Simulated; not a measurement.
`FC[C]1=[C]([SiH3])[AlH]1` + `OCF` → `FCO[SiH3]` + `FC[C]1=[CH][AlH]1`  (ligand exchange at the Si–C bond)

Calculated with an electronic-structure code (gas phase, PBE0-D4/def2-TZVP geometries, no zero-point term in ΔE). CCSD(T)/CBS is the MP2 limit (def2-TZVPP, def2-QZVPP) plus CCSD(T) − MP2 in def2-TZVPP, frozen cores. DFT in def2-TZVPP. One conformer a species, not always the lowest.

```csv
level,ΔE (kJ/mol)
PBE-D4,-45.4
PBE,-49.0
MP2/def2-QZVPP,-58.8
CCSD/CBS(def2),-62.7
```

Task: What does CCSD(T)/CBS give? (Best estimate.)

Result: The calculation gave: -58.6 kJ/mol. The listed levels differ from it by 13.2, 9.6, -0.2, -4.1 kJ/mol.

Largest T1 diagnostic among the species: 0.013.

The D4 term adds +5.9 kJ/mol with B3LYP and +3.4 kJ/mol with PBE0; it sums over pairs of atoms, weighted by their polarisabilities, and B3LYP, whose exchange is more repulsive, gets the larger term. From PBE to PBE0 (25 % exact exchange), in def2-TZVPP and without D4, ΔE moves by −4.8 kJ/mol. In def2-TZVPP, CCSD(T) changes the Hartree–Fock value by +22.1 kJ/mol (the triples alone add +4.0 kJ/mol) and MP2 changes it by +22.7 kJ/mol.

B3LYP here is the variant with VWN-RPA as its local correlation; programs differ in this.

CCSD(T)/CBS has its own doubt, a few kJ/mol and more with outer-core shells, so smaller differences from it don't rank the levels.

Wall-clock times of runs on species here (6 to 12 atoms): PBE-D4/def2-TZVPP single point (4 runs), 0.85 to 5.5 s each; CCSD(T)/def2-TZVPP single point (4 runs), 7.5 s to 4.4 min each. They ran on 2 to 4 threads of Arm Neoverse V1 or Intel Xeon at 2.7 GHz (where recorded). Some hosts were shared with other jobs. The program was a development build.
